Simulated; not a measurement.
Ideal-gas functions of `Cl[SiH]1[AlH][S]1` at 298.15 K and 1 bar, from a frequency run at PBE0-D4/def2-TZVP.

Molar mass 124.6 g/mol, point group C1 (symmetry number 1), electronic degeneracy 1, moments of inertia 97.167, 313.136, 362.275 u Å². Harmonic wavenumbers (cm⁻¹, unscaled): 133, 164, 340, 399, 421, 495, 521, 603, 661, 789, 1976, 2231.

Use S(trans) = R[1.5 ln M + 2.5 ln T − 1.1517]; rotational temperatures θ = 24.2544 K / I; S(rot) = R[ln(√π/σ · √(T³/θAθBθC)) + 1.5]; for each mode x = 1.438777 ν̃/T, S = R[x/(eˣ − 1) − ln(1 − e⁻ˣ)] and H = RT x/(eˣ − 1); 1 cm⁻¹ = 0.0119627 kJ/mol; R = 8.31446 J/(mol·K).

**Question.** By hand: the entropy, in J/(mol·K).

**Answer.** Translation 169.0. Rotation: θ = 0.2496, 0.0775, 0.067 K, giving 115.9. Vibration, mode by mode: 12.14, 10.47, 5.07, 4.04, 3.72, 2.81, 2.54, 1.86, 1.49, 0.91, 0.01, 0.00, in all 45.1. Electronic 0.0. Sum 330.0 J/(mol·K).

**Question.** By hand: H − E and G − E in kJ/mol, counted from the electronic energy.

**Answer.** Zero-point energy ½ × 8733 × 0.0119627 = 52.2; thermal vibration 8.1; translation, rotation and pV give 4 RT = 9.9. H − E = 70.2 kJ/mol, and G − E = 70.2 − 298.15 × 330.0/1000 = -28.2 kJ/mol.

Vibration gives 14 % of the entropy, 12.1 J/(mol·K) of it from the mode under 150 cm⁻¹: soft modes count most, and the harmonic formula is weakest for them. The sum counts one conformer and one mirror image; others add a mixing term.

Wall-clock times of runs on this molecule (6 atoms): PBE0-D4/def2-TZVP relaxation, 21 s; PBE0-D4/def2-TZVP vibrational analysis, 76 s. They ran on 2 threads of Intel Xeon Platinum 8488C. The hosts were shared, so the times are rough. The program was a development build.
